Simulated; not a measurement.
The numbers below are computed, except where a source is named.
At16+, configuration [Xe] 4f14 5d1. Code: a radial shooting solver on a logarithmic mesh with Libxc functionals. Model: scalar-relativistic Kohn-Sham, PBE, spin-unpolarised, spherical densities, point nucleus.

X-ray form factor f0, the Fourier transform of the density (f0(0) = 69):

sin(theta)/lambda (1/angstrom)  f0 (electrons)
0.05                                    68.754
0.1                                     68.029
0.15                                    66.855
0.2                                     65.283
0.25                                    63.379
0.3                                     61.213
0.4                                     56.395
0.5                                     51.373
0.6                                     46.548
0.8                                     38.225
1                                       31.747
1.25                                    25.609
1.5                                     21.124
2                                       15.854

Run time: the calculation behind this took 0.17 s (wall time) on one thread (processor not recorded).
